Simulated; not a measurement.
A set of 12 reactions (ligand exchange), with CCSD(T)/CBS values in kJ/mol:

```tsv
reaction	ΔE
`[F][AlH][GeH3]` + `CC(C)N` → `CC(C)[NH][AlH][F]` + GeH₄	-69.5
`[F][AlH][GeH3]` + `CC(=O)O` → `CC(=O)[O][GeH3]` + `[F][AlH2]`	-3.9
`[OH][SbH][SiH3]` + `[SiH3][AlH][SH]` → `[SiH3][AlH][S][SiH3]` + `[OH][SbH2]`	-31.0
`SBBCl` + H₂Te → `ClB[TeH]` + `BS`	-77.7
`[BH2][Al]1[CH2][CH]1C` + `[CH3][AlH][OH]` → `B[O][AlH][CH3]` + `C[CH]1[CH2][AlH]1`	-148.4
`NB(N)F` + HCl → `NB(N)Cl` + H–F	42.1
`[F][Al]([F])[O]CC(F)(F)F` + `BS` → `B[S][Al]([F])[F]` + `OCC(F)(F)F`	34.8
`CO[SiH2]C[SiH3]` + HCl → `CO[SiH2]Cl` + `C[SiH3]`	-101.0
`[GeH3][S][GeH3]` + `BO` → `B[O][GeH3]` + `[SH][GeH3]`	30.2
`[SiH3]C1B[SiH2][SiH2]1` + `N[SiH](O)S` → `N[SiH](O)S[SiH3]` + `B1C[SiH2][SiH2]1`	-46.2
`FC(F)(F)C[O][GaH2]` + `[OH][SbH2]` → `[GaH2][O][SbH2]` + `OCC(F)(F)F`	-5.7
`[BH2][GeH2][SiH2][SiH3]` + PH₃ → `[SiH3]P` + `[BH2][GeH2][SiH3]`	-10.6
```

Gas-phase electronic energies from the program, PBE0-D4/def2-TZVP geometries. CCSD(T)/CBS adds triple-zeta CCSD(T) − MP2 to the extrapolated MP2 energy (def2 sets, frozen cores). This one scheme is used for every species. Functionals use def2-TZVPP. def2 core potentials past Kr. For Ga, Ge, Sb, Te outer-core shells are correlated without core-valence functions, which leaves a few kJ/mol of doubt a bond. Scalar relativity is left out up to krypton. One conformer a species, not always the lowest. Close contacts that the SMILES don't draw, and that count in the energies: F···Al 2.03 Å in `[F][Al]([F])[O]CC(F)(F)F`; H···Al 1.92 Å in `B[S][Al]([F])[F]`.

Q: Give the mean, mean absolute and largest difference (level minus CCSD(T)/CBS, kJ/mol) for: PBE-D4, r2SCAN-D4, PBE0-D4, ωB97X-V, PBE, r2SCAN, MP2/def2-TZVPP, SCS-MP2/def2-TZVPP, CCSD/def2-TZVPP, CCSD(T)/def2-TZVPP, MP2/def2-QZVPP, HF/CBS(def2), MP2/CBS(def2), CCSD/CBS(def2). (Estimate.)

A: Computed: 
```json
{"level": "PBE-D4", "mean": "5.0", "mean absolute": "7.8", "largest": "27.4"}
{"level": "r2SCAN-D4", "mean": "1.6", "mean absolute": "3.5", "largest": "13.4"}
{"level": "PBE0-D4", "mean": "3.1", "mean absolute": "5.2", "largest": "13.2"}
{"level": "ωB97X-V", "mean": "-0.3", "mean absolute": "4.0", "largest": "-10.2"}
{"level": "PBE", "mean": "5.1", "mean absolute": "8.5", "largest": "27.9"}
{"level": "r2SCAN", "mean": "1.5", "mean absolute": "3.8", "largest": "13.4"}
{"level": "MP2/def2-TZVPP", "mean": "-4.4", "mean absolute": "4.4", "largest": "-10.3"}
{"level": "SCS-MP2/def2-TZVPP", "mean": "-4.2", "mean absolute": "5.7", "largest": "-14.1"}
{"level": "CCSD/def2-TZVPP", "mean": "0.5", "mean absolute": "3.9", "largest": "8.3"}
{"level": "CCSD(T)/def2-TZVPP", "mean": "0.3", "mean absolute": "2.8", "largest": "-5.2"}
{"level": "MP2/def2-QZVPP", "mean": "-4.6", "mean absolute": "4.9", "largest": "-9.9"}
{"level": "HF/CBS(def2)", "mean": "-3.8", "mean absolute": "13.6", "largest": "-33.5"}
{"level": "MP2/CBS(def2)", "mean": "-4.7", "mean absolute": "5.4", "largest": "-11.1"}
{"level": "CCSD/CBS(def2)", "mean": "0.2", "mean absolute": "2.0", "largest": "-6.3"}
```

The largest T1 diagnostic in the set is 0.020, for `[BH2][Al]1[CH2][CH]1C` (customary mark 0.02).

CCSD(T)/CBS is a level of theory with its own doubt, and the functionals carry their triple-zeta basis error, so these figures describe this set and don't rank the functionals.

Wall times of runs on species here (2 to 15 atoms): PBE-D4/def2-TZVPP single point (43 runs), 0.2 to 15 s each on 2 to 4 threads, plus one NVIDIA H100 GPU for 3 of the runs; r2SCAN-D4/def2-TZVPP single point (43 runs), 0.5 to 31 s each on 2 to 4 threads, plus one NVIDIA H100 GPU for 3 of the runs; wB97X-V/def2-TZVPP single point (43 runs), 0.4 to 75 s each on 2 to 4 threads, plus one NVIDIA H100 GPU for 3 of the runs; PBE0-D4/def2-TZVP relaxation (43 runs), 0.65 s to 2.5 min each on 2 to 4 threads, plus one NVIDIA H100 GPU for 3 of the runs; MP2/def2-QZVPP single point (33 runs), 3.8 to 43 s each on 2 to 4 threads, plus one NVIDIA H100 GPU for 3 of the runs; PBE0-D4/def2-TZVP vibrational analysis (37 runs), 1.2 s to 4.6 min each on 2 to 4 threads. They ran on various AMD EPYC, Arm Neoverse and Intel Xeon processors (where recorded). Some hosts and some GPUs were shared with other jobs. The program was a development build.
